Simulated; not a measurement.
`[NH2][GaH][SiH3]` + `C[SiH2]B(F)S` → `[CH3][GaH][NH2]` + `FB(S)[SiH2][SiH3]`  (redistribution)

Isolated molecules relaxed with PBE0-D4/def2-TZVP; ΔE leaves out vibrations. CBS: MP2 limit from def2 TZ/QZ plus the TZ coupled-cluster correction, frozen cores. Functionals use def2-TZVPP. HSE06 is defined as in plane-wave codes. For Ga outer-core shells are correlated without core-valence functions, which leaves a few kJ/mol of doubt a bond. Scalar relativity is left out up to krypton. Each species was taken in one conformer, which may not be the lowest.

`[NH2][GaH][SiH3]`:

Cartesian coordinates in Å:
```
N -1.237 -0.881 -1.262
Ga -0.334 -0.841 0.314
Si 1.056 1.075 0.725
H -1.848 -1.630 -1.543
H -1.187 -0.157 -1.959
H -0.562 -2.077 1.250
H 0.622 1.796 1.955
H 1.015 2.043 -0.407
H 2.476 0.671 0.927
```

`C[SiH2]B(F)S`:

Z-matrix (Å, degrees):
```
C
Si 1 1.876
H 1 1.093 2 111.1
H 1 1.093 2 111.1 3 -120.8
H 1 1.092 2 110.7 3 119.6
B 2 2.031 1 112.4 3 60.4
H 2 1.491 1 110.0 3 -60.6
H 2 1.491 1 110.0 3 -178.5
S 6 1.804 2 124.5 1 -0.0
F 6 1.330 2 120.2 1 180.0
H 9 1.342 6 95.8 2 -0.0
```

`[CH3][GaH][NH2]`:

```xyz
9

C     1.463    0.232    0.204
Ga   -0.346   -0.488    0.447
N    -1.662    0.110   -0.658
H     2.168   -0.574   -0.017
H     1.806    0.718    1.120
H     1.502    0.958   -0.609
H    -0.789   -1.546    1.513
H    -2.618   -0.199   -0.612
H    -1.524    0.788   -1.388
```

`FB(S)[SiH2][SiH3]`:

Cartesian coordinates in Å:
```
F 1.158 -0.771 -1.973
B 0.117 -0.045 -1.578
S -1.386 -0.038 -2.562
Si 0.197 1.001 0.155
Si 0.106 -0.494 1.957
H -0.963 -0.895 -3.512
H 1.468 1.774 0.228
H -0.949 1.948 0.243
H -1.168 -1.262 1.911
H 1.242 -1.451 1.879
H 0.178 0.233 3.252
```

```csv
level,ΔE (kJ/mol),difference from CCSD(T)/CBS
LDA (SPW92),18.1,0.7
BLYP-D4,19.7,2.3
B97M-V,19.9,2.5
PBE0-D4,17.8,0.4
r2SCANh-D4,18.6,1.2
r2SCAN0-D4,18.7,1.3
HSE06-D4,17.7,0.3
ωB97M-V,21.7,4.3
B2PLYP,18.3,0.9
revPBE,15.4,-2.0
CAM-B3LYP,19.6,2.2
MP2/def2-SVP,12.9,-4.5
CCSD/def2-SVP,15.2,-2.2
SCS-MP2/def2-TZVPP,17.2,-0.2
CCSD(T)/def2-TZVPP,16.9,-0.5
MP2/def2-QZVPP,16.3,-1.1
CCSD(T)/CBS,17.4,0
```

**Question.** What do rigid-rotor, harmonic-oscillator terms from PBE0-D4/def2-TZVP frequencies (298.15 K, 1 bar) make of the CCSD(T)/CBS value? (Best estimate.)

**Answer.** The program gave: ΔZPE = -2.8 kJ/mol, ΔH = +15.4 kJ/mol, ΔS = 10 J/(mol·K), ΔG = +12.3 kJ/mol. Modes under 50 cm⁻¹ make the entropy rough.

Largest T1 diagnostic among the species: 0.015.

In def2-TZVPP, CCSD(T) changes the Hartree–Fock value by −3.8 kJ/mol (the triples alone add −0.5 kJ/mol) and MP2 changes it by −4.9 kJ/mol. Leaving LDA and LC-ωPBE aside and taking each functional with its dispersion term where it has one, the values, not all of them listed here, spread over 4.7 kJ/mol, from PBE-QIDH to ωB97M-V.

CCSD(T)/CBS has its own doubt, a few kJ/mol and more with outer-core shells, so smaller differences from it don't rank the levels.

Wall-clock times of runs on species here (9 to 11 atoms): BLYP-D4/def2-TZVPP single point (4 runs), 2.4 to 2.7 s each; PBE0-D4/def2-TZVPP single point (4 runs), 3.3 to 3.8 s each; r2SCAN0-D4/def2-TZVPP single point (4 runs), 4.8 to 6.5 s each; wB97M-V/def2-TZVPP single point (4 runs), 9.5 to 15 s each; PBE0-D4/def2-TZVP relaxation (4 runs), 38 to 69 s each; PBE0-D4/def2-TZVP vibrational analysis (4 runs), 1.8 to 3 min each. They ran on 2 to 4 threads of various AMD EPYC and Arm Neoverse processors (where recorded). Some hosts were shared with other jobs. The program was a development build.
